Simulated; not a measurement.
Q: These are the eigenvalues of the occupied orbitals of an atom or ion with whole-number occupations (hartree). All-electron calculation, Dirac Kohn-Sham, PBEsol, spin-unpolarised, spherical densities, finite nucleus; Fermi nuclear charge, rms radius of each element as measured or else 0.836 A^(1/3) + 0.57 fm. Program: a radial shooting solver on a logarithmic mesh with Libxc functionals.

orbital  eigenvalue
1s1/2     -3921.971
2s1/2     -723.3415
2p1/2     -697.3665
2p3/2     -578.0131
3s1/2     -180.3362
3p1/2     -168.4019
3p3/2     -141.1526
3d3/2     -121.7838
3d5/2     -116.1591
4s1/2     -44.77780
4p1/2     -39.43422
4p3/2     -32.45057
4d3/2     -23.80810
4d5/2     -22.51297
4f5/2     -11.18399
4f7/2     -10.85778
5s1/2      -9.59872
5p1/2      -7.58221
5p3/2      -6.01206
5d3/2      -3.06313
5d5/2      -2.83593
6s1/2      -1.48280
6p1/2      -0.92335
6p3/2      -0.67594
7s1/2      -0.14597
6d3/2      -0.09200
6d5/2      -0.07805

Which element is it, and in what charge state? The configuration may be excited. Open shells, if any, are shared by 2j + 1.

A: Z = 89, actinium, charge 0: Ac in [Rn] 6d1 7s2. The list shows which subshells hold electrons but not how many an open one holds; the 1s level, -3922 hartree, gives Z - s = 88.6 by -(Z - s)^2/2, which with screening and relativity narrows Z to a few neighbours, and the depths of the outer levels then fix element, charge and occupations together.

Time and hardware: the run behind this took 0.21 s (wall time) on one thread (processor not recorded).
